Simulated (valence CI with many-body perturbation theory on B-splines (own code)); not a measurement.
## Energy levels of Mc¹⁰⁰⁺

Computed by configuration interaction combined with many-body perturbation theory (CI+MBPT): five valence electrons over a frozen Dirac-Fock core [Ne], radial functions for each j: 9 s, 9 p, 8 d, 6 f, 3 g, 1 h, with the one-electron correlation potential Σ1, the two-electron term Σ2, the three-electron term Σ3, Breit, model QED; selected CI, second order for the rest, scaled by the run's own slope (own B-spline code, finite nucleus).

No measured spectrum was set against this ion. As an estimate, large intervals hold to a few tenths of a per cent, small ones and those within an open d or f shell to about a per cent. Among the levels kept, up to 1600 cm⁻¹ of a level comes from second order outside the variational space, and about a tenth of that is noise between levels of different J, which matters for small intervals. The start configuration was taken from a lighter ion of the sequence.

Levels 1 to 37 of 37, with energies above the lowest level, (3s^2 3p1/2^2 3p3/2) J=3/2. "Leading %" is the weight of the configuration and term that name the level; weights of strongly mixed levels are sums over their largest components and can fall short, so below about 35 % the name and the second component can differ from the true leading terms, or belong to a minority configuration. In the jj column 3d3/2^4 stands for four electrons in 3d with j = 3/2. Lifetimes count E1, E2, E3, M1 and M2 decay at the calculated energies, and are blank where another channel may lead or the interval is too uncertain; long ones can be off by a factor of two.

| No. | Configuration | Term | J | E (Ry) | Leading % | Lifetime | g | Leading jj |
| --- | --- | --- | --- | --- | --- | --- | --- | --- |
| 1 | 3s2.3p3 | 2P° | 3/2 | 0.00 | 50 |  | 1.301 | 3s^2 3p1/2^2 3p3/2 (100 %) |
| 2 | 3s2.3p2.3d | 2D | 3/2 | 30.17 | 44 | 28.2 ps | 0.761 | 3s^2 3p1/2^2 3d3/2 (100 %) |
| 3 | 3s2.3p2.3d | 2D | 5/2 | 77.05 | 37 | 249 fs | 1.168 | 3s^2 3p1/2^2 3d5/2 (100 %) |
| 4 | 3s2.3p3 | 4S° | 3/2 | 254.22 | 55 | 3.03 ps | 1.436 | 3s^2 3p1/2 3p3/2^2 (100 %) |
| 5 | 3s2.3p3 | 2D° | 5/2 | 255.39 | 100 | 4.42 ps | 1.160 | 3s^2 3p1/2 3p3/2^2 (100 %) |
| 6 | 3s2.3p3 | 2P° | 1/2 | 257.55 | 100 | 4.58 ps | 0.608 | 3s^2 3p1/2 3p3/2^2 (100 %) |
| 7 | 3s.3p4 | 4P | 5/2 | 279.44 | 63 | 36.4 fs | 1.410 | 3s 3p1/2^2 3p3/2^2 (94 %) |
| 8 | 3s.3p4 | 2P | 3/2 | 282.34 | 26 | 25.3 fs | 1.100 | 3s^2 3p1/2 3p3/2 3d3/2 (51 %) |
| 9 | 3s.3p4 | 2S | 1/2 | 283.25 | 46 | 24.3 fs | 1.627 | 3s 3p1/2^2 3p3/2^2 (70 %) |
| 10 | 3s2.3p2.3d | 4F | 5/2 | 283.53 | 46 | 4.09 ps | 0.946 | 3s^2 3p1/2 3p3/2 3d3/2 (98 %) |
| 11 | 3s2.3p2.3d | 4D | 1/2 | 284.27 | 68 | 459 fs | 0.470 | 3s^2 3p1/2 3p3/2 3d3/2 (89 %) |
| 12 | 3s2.3p2.3d | 4D | 3/2 | 284.35 | 24 | 35.3 fs | 0.904 | 3s^2 3p1/2 3p3/2 3d3/2 (81 %) |
| 13 | 3s2.3p2.3d | 2G | 7/2 | 284.86 | 58 | 22.3 ps | 0.975 | 3s^2 3p1/2 3p3/2 3d3/2 (100 %) |
| 14 | 3s2.3p2.3d | 2D | 5/2 | 289.63 | 37 | 3.83 fs | 1.113 | 3s^2 3p1/2 3p3/2 3d3/2 (96 %) |
| 15 | 3s2.3p2.3d | 2P | 1/2 | 291.53 | 32 | 2.60 fs | 1.653 | 3s^2 3p1/2 3p3/2 3d3/2 (81 %) |
| 16 | 3s2.3p2.3d | 2D | 3/2 | 292.04 | 25 | 1.75 fs | 1.170 | 3s^2 3p1/2 3p3/2 3d3/2 (67 %) |
| 17 | 3s.3p3.3d | 4D° | 5/2 | 309.09 | 28 | 1.06 ps | 1.202 | 3s 3p1/2^2 3p3/2 3d3/2 (98 %) |
| 18 | 3s.3p3.3d | 4D° | 3/2 | 309.27 | 30 | 165 fs | 1.175 | 3s 3p1/2^2 3p3/2 3d3/2 (97 %) |
| 19 | 3s.3p3.3d | 4P° | 1/2 | 309.75 | 47 | 987 fs | 2.179 | 3s 3p1/2^2 3p3/2 3d3/2 (99 %) |
| 20 | 3s.3p3.3d | 2F° | 7/2 | 310.55 | 29 | 2.08 ps | 1.173 | 3s 3p1/2^2 3p3/2 3d3/2 (99 %) |
| 21 | 3s.3p3.3d | 2D° | 3/2 | 312.55 | 21 | 25.4 fs | 1.001 | 3s 3p1/2^2 3p3/2 3d3/2 (82 %) |
| 22 | 3s2.3p.3d2 | 4G° | 5/2 | 312.90 | 26 | 29.2 fs | 0.805 | 3s^2 3p1/2 3d3/2^2 (52 %) |
| 23 | 3s.3p3.3d | 4D° | 1/2 | 314.22 | 37 | 11.0 fs | 0.531 | 3s 3p1/2^2 3p3/2 3d3/2 (81 %) |
| 24 | 3s2.3p.3d2 | 4G° | 5/2 | 316.40 | 23 | 3.57 fs | 0.837 | 3s 3p1/2^2 3p3/2 3d3/2 (54 %) |
| 25 | 3s2.3p.3d2 | 2P° | 1/2 | 322.01 | 42 | 2.78 fs | 0.611 | 3s^2 3p1/2 3d3/2^2 (81 %) |
| 26 | 3s2.3p.3d2 | 2D° | 3/2 | 322.97 | 35 | 1.75 fs | 0.799 | 3s^2 3p1/2 3d3/2^2 (80 %) |
| 27 | 3s2.3p2.3d | 4D | 7/2 | 328.77 | 49 | 5.06 ps | 1.282 | 3s^2 3p1/2 3p3/2 3d5/2 (100 %) |
| 28 | 3s2.3p2.3d | 2G | 9/2 | 330.13 | 66 | 29.6 ps | 1.150 | 3s^2 3p1/2 3p3/2 3d5/2 (100 %) |
| 29 | 3s2.3p2.3d | 2P | 3/2 | 330.58 | 49 | 302 fs | 1.292 | 3s^2 3p1/2 3p3/2 3d5/2 (100 %) |
| 30 | 3s2.3p2.3d | 2F | 5/2 | 331.03 | 41 | 340 fs | 1.072 | 3s^2 3p1/2 3p3/2 3d5/2 (100 %) |
| 31 | 3s2.3p2.3d | 4P | 5/2 | 332.80 | 43 | 131 fs | 1.281 | 3s^2 3p1/2 3p3/2 3d5/2 (99 %) |
| 32 | 3s2.3p2.3d | 2F | 7/2 | 333.40 | 70 | 148 fs | 1.116 | 3s^2 3p1/2 3p3/2 3d5/2 (100 %) |
| 33 | 3s2.3p2.3d | 2D | 3/2 | 334.64 | 59 | 210 fs | 0.916 | 3s^2 3p1/2 3p3/2 3d5/2 (100 %) |
| 34 | 3s2.3p2.3d | 2P | 1/2 | 334.84 | 54 | 176 fs | 1.212 | 3s^2 3p1/2 3p3/2 3d5/2 (99 %) |
| 35 | 3s.3p2.3d2 | 4F | 3/2 | 340.12 | 44 | 4.20 ps | 0.502 | 3s 3p1/2^2 3d3/2^2 (100 %) |
| 36 | 3s.3p2.3d2 | 4F | 5/2 | 341.52 | 21 | 1.77 ps | 1.008 | 3s 3p1/2^2 3d3/2^2 (100 %) |
| 37 | 3s.3p2.3d2 | 4P | 1/2 | 344.48 | 41 | 2.98 ps | 2.024 | 3s 3p1/2^2 3d3/2^2 (100 %) |

The ionisation energy to 3s2.3p2 3P_0 of the next ion comes out as 17139 eV. All 37 levels together are meant to be complete up to 346.11 Ry.

The calculation behind this took 34 s on one thread of Arm Neoverse V1. The host was shared with other jobs.
